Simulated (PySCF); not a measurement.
C₄H₁₀Si₂, SMILES C(/[SiH2]C=C)=C\[SiH3].

Geometry optimised at B3LYP-D3(BJ)/def2-SVP. The structure was generated by enumeration; whether it is a known compound was not checked. The values are those of a single conformer.

Two levels are set side by side: TDA-PBE/def2-SVPD (PySCF) and TDA-M06-2X/def2-SVPD (PySCF). Vertical, same geometry. The lowest singlet is HOMO→LUMO 70 %, HOMO−1→LUMO 17 % with PBE and HOMO→LUMO 34 %, HOMO−2→LUMO 33 %, HOMO−1→LUMO 19 % with the other functional; states are paired by order. Differences are taken from unrounded values.

| quantity | TDA-M06-2X |
|---|---|
| lowest singlet excitation (eV) | 5.56 |
| lowest triplet excitation (TDA) (eV) | 4.35 |
| first bright state (f over 0.05) (eV) | 6.40 |
| its oscillator strength | 0.12 |

Q: What does TDA-PBE give, and how far is it from TDA-M06-2X? (The exact figures need the calculation; the answer reports its results.)

A: 
| quantity | TDA-PBE | TDA-PBE minus TDA-M06-2X |
|---|---|---|
| lowest singlet excitation (eV) | 4.95 | -0.61 |
| lowest triplet excitation (TDA) (eV) | 4.03 | -0.32 |
| first bright state (f over 0.05) (eV) | 5.30 | -1.09 |
| its oscillator strength | 0.05 | -0.07 |

Functionals without exact exchange tend to place singlet excitations lower, as here. Differences between two approximate levels are no errors against the true value.

Rough cost on one machine, each run with all the roots and properties that it gave: TDA-M06-2X against TDA-PBE about 8 times.
